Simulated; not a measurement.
Reactions of CH7AlSeSi (`[CH3][AlH][SiH2][SeH]`).

Program: an electronic-structure code. Geometries: PBE0-D4/def2-TZVP. ΔE: electronic, gas phase. CBS: MP2 limit from def2 TZ/QZ plus the TZ coupled-cluster correction, frozen cores. This one scheme is used for every species. Functionals use def2-TZVPP. B3LYP here is the variant with VWN-RPA as its local correlation; programs differ in this. For Se outer-core shells are correlated without core-valence functions, which leaves a few kJ/mol of doubt a bond. Scalar relativity is left out up to krypton. One conformer a species, not always the lowest. Close contacts that the SMILES don't draw, and that count in the energies: Se···Al 2.75 Å in `[AlH2][BH]C[SeH]`.

```json
{"reaction": "`[CH3][AlH][SiH2][SeH]` + H₂ → `[SiH3][SeH]` + `[CH3][AlH2]`", "CCSD(T)/CBS(def2) (kJ/mol)": "-8"}
{"reaction": "`[CH3][AlH][SiH2][SeH]` + `F[SiH](F)[SeH]` → `F[Si](F)([SeH])[SeH]` + `[CH3][AlH][SiH3]`", "CCSD(T)/CBS(def2) (kJ/mol)": "-1"}
{"reaction": "`[CH3][AlH][SiH2][SeH]` + `C[BH][AlH2]` → `[AlH2][BH]C[SeH]` + `[CH3][AlH][SiH3]`", "CCSD(T)/CBS(def2) (kJ/mol)": "?"}
{"reaction": "`[CH3][AlH][SiH2][SeH]` + `FC[SiH3]` → `FC([SiH3])[SeH]` + `[CH3][AlH][SiH3]`", "CCSD(T)/CBS(def2) (kJ/mol)": "97"}
```

(1) Fill in the missing values. (An estimate is asked.)

Largest T1 diagnostic: 0.011, for `[CH3][AlH][SiH3]`.

Results:

(1) The program gave: `[CH3][AlH][SiH2][SeH]` + `C[BH][AlH2]` → `[AlH2][BH]C[SeH]` + `[CH3][AlH][SiH3]`: +84.3 kJ/mol.

Wall-clock times of runs on species here (2 to 11 atoms): PBE0-D4/def2-TZVPP single point (11 runs), 0.05 to 3.8 s each; PBE0-D4/def2-TZVP vibrational analysis (9 runs), 0.15 s to 2.5 min each. They ran on 2 to 4 threads of various AMD EPYC, Arm Neoverse and Intel Xeon processors (where recorded). Some hosts were shared with other jobs. The program was a development build.
